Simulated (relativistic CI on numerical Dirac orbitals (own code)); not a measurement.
Calculated levels, Ds⁶²⁺

Method of calculation: Dirac-Coulomb-Breit CI, KLI orbitals optimised for each configuration, model QED, unscaled Slater integrals (own radial code, finite nucleus).

CI space (outside the closed core [Ar] 3d10): 4s2.4p6.4d10.4f2, 4s2.4p6.4d9.4f3, 4s2.4p5.4d10.4f3, 4s2.4p6.4d10.4f.5s, 4s2.4p6.4d10.4f.5p, 4s2.4p6.4d10.5s2, 4s.4p6.4d10.4f3, 4s2.4p6.4d9.4f2.5s, 4s2.4p6.4d10.5s.5p, 4s2.4p6.4d10.4f.5d, 4s2.4p6.4d9.4f2.5p, 4s2.4p6.4d10.4f.5f, 4s2.4p6.4d10.4f.5g, 4s2.4p6.4d10.5p.5d, 4s2.4p5.4d10.4f2.5s, 4s2.4p6.4d10.4f.6s, 4s2.4p6.4d10.4f.6p, 4s2.4p6.4d10.4f.6d, 4s2.4p6.4d10.4f.6g, 4s.4p6.4d10.4f.5s2, 4s2.4p6.4d10.4f.7s, 4s2.4p6.4d10.5s.5d, 4s2.4p6.4d9.5s2.5d, 4s2.4p6.4d10.5p2, 4s2.4p6.4d9.5s.5p2, 4s2.4p6.4d10.5d2, 4s2.4p6.4d9.5s.5d2. Double excitations out of closed p, d and f shells are left out; levels of such configurations are missing from the list, as are those of other unlisted configurations, and high levels can miss mixing partners.

The lowest level is 4s2.4p6.4d10.4f2 3H_4, with 78 % of that term; Hund's rules for 4s2.4p6.4d10.4f2 give 3H with J = 4, in agreement.

| No. | Configuration | Term | J | E (eV) | % | Landé g | Lifetime (s) |
| --- | --- | --- | --- | --- | --- | --- | --- |
| 1 | 4s2.4p6.4d10.4f2 | 3H | 4 | 0.000 | 78 | 0.838 |  |
| 2 | 4s2.4p6.4d10.4f2 | 3F | 2 | 6.549 | 64 | 0.800 | 3.11e+01 |
| 3 | 4s2.4p6.4d10.4f2 | 3P | 0 | 23.733 | 69 |  | 6.59e-02 |
| 4 | 4s2.4p6.4d10.4f2 | 3H | 5 | 40.633 | 100 | 1.023 | 1.39e-06 |
| 5 | 4s2.4p6.4d10.4f2 | 1G | 4 | 43.805 | 43 | 1.048 | 4.27e-06 |
| 6 | 4s2.4p6.4d10.4f2 | 3F | 3 | 44.394 | 100 | 1.073 | 2.03e-06 |
| 7 | 4s2.4p6.4d10.4f2 | 1I | 6 | 52.067 | 73 | 1.034 | 2.07e-04 |
| 8 | 4s2.4p6.4d10.4f2 | 3P | 2 | 52.545 | 52 | 1.160 | 2.52e-06 |
| 9 | 4s2.4p6.4d10.4f2 | 3P | 1 | 57.415 | 100 | 1.491 | 3.09e-06 |
| 10 | 4s2.4p6.4d10.4f2 | 3H | 6 | 85.107 | 73 | 1.111 | 1.16e-06 |
| 11 | 4s2.4p6.4d10.4f2 | 3F | 4 | 86.144 | 59 | 1.132 | 1.12e-06 |
| 12 | 4s2.4p6.4d10.4f2 | 1D | 2 | 95.516 | 48 | 1.176 | 1.07e-06 |
| 13 | 4s2.4p6.4d10.4f2 | 1S | 0 | 112.701 | 69 |  | 6.77e-07 |
| 14 | 4s2.4p6.4d9.4f3 | 3G° | 4 | 382.638 | 22 | 0.914 | 1.75e-10 |
| 15 | 4s2.4p6.4d9.4f3 | 5H° | 3 | 384.305 | 36 | 0.753 | 1.33e-10 |
| 16 | 4s2.4p6.4d9.4f3 | 5G° | 2 | 385.466 | 63 | 0.471 | 2.39e-10 |
| 17 | 4s2.4p6.4d9.4f3 | 3H° | 5 | 386.210 | 23 | 0.933 | 1.35e-10 |
| 18 | 4s2.4p6.4d9.4f3 | 3L° | 7 | 388.880 | 34 | 0.952 | 1.61e-08 |
| 19 | 4s2.4p6.4d9.4f3 | 3K° | 6 | 389.006 | 25 | 0.944 | 1.28e-08 |
| 20 | 4s2.4p6.4d9.4f3 | 3D° | 2 | 390.322 | 29 | 1.142 | 1.25e-10 |
| 21 | 4s2.4p6.4d9.4f3 | 3P° | 1 | 392.932 | 27 | 1.240 | 9.91e-11 |
| 22 | 4s2.4p6.4d9.4f3 | 3G° | 4 | 395.270 | 27 | 1.030 | 7.43e-10 |
| 23 | 4s2.4p6.4d9.4f3 | 3F° | 3 | 397.747 | 26 | 1.096 | 4.67e-10 |
| 24 | 4s2.4p6.4d9.4f3 | 5D° | 0 | 401.110 | 48 |  | 1.26e-09 |
| 25 | 4s2.4p6.4d9.4f3 | 3F° | 3 | 406.768 | 23 | 1.022 | 1.05e-09 |
| 26 | 4s2.4p6.4d9.4f3 | 3H° | 5 | 407.559 | 25 | 1.006 | 2.42e-09 |
| 27 | 4s2.4p6.4d9.4f3 | 3P° | 1 | 409.039 | 24 | 1.340 | 2.27e-10 |
| 28 | 4s2.4p6.4d9.4f3 | 3D° | 2 | 410.557 | 22 | 1.084 | 1.84e-09 |
| 29 | 4s2.4p6.4d9.4f3 | 3G° | 4 | 411.573 | 22 | 1.012 | 1.50e-09 |
| 30 | 4s2.4p6.4d9.4f3 | 5H° | 5 | 420.784 | 39 | 1.076 | 4.37e-10 |

Energies count from the lowest computed level; ° marks odd parity; lifetimes are radiative, by E1, M1, E2, M2, E3 decay to levels of this space only.

The mean weight of the leading LS term, summed over parents, in these 30 levels is 48 %, and that of the leading jj configuration (from the same eigenvectors) 98 %, so jj coupling describes them better and the LS labels are nominal.

At this charge energies of transitions that change n are usually good to better than 1 %, and those within a shell (Δn = 0) to a few per cent.

LS names give the leading component of a level, which can be under half, so a name can repeat, a term be missing and a line seem to break the LS rules.

The calculation behind this needed 2.9 s (wall time) on one thread of Arm Neoverse V2. The host was shared with other jobs, which can slow a run.
